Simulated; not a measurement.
Values are calculated unless marked as measured or tabulated.
All-electron atom: Fr II in [Xe] 4f14 5d10 6s1 6p6 5f1 (not the ground configuration). Level of theory: scalar-relativistic Kohn-Sham, r2SCAN, spin-polarised, spherical densities, finite nucleus; open shells are filled with parallel spins first (spin-orbit coupling, left out, can overturn this in heavy ions); meta-GGA in the generalised Kohn-Sham scheme; Fermi nuclear charge, rms radius 5.6951 fm (a radial shooting solver on a logarithmic mesh with Libxc functionals).

X-ray form factor f0, the Fourier transform of the density (f0(0) = 86):

sin(theta)/lambda (1/angstrom),f0 (electrons)
0.05,84.441
0.1,81.257
0.15,77.239
0.2,72.938
0.25,68.802
0.3,64.998
0.4,58.288
0.5,52.427
0.6,47.274
0.8,39.019
1,32.843
1.25,26.779
1.5,22.060
2,16.278

Run time: the calculation behind this took 0.49 s of wall time on one thread (processor not recorded).
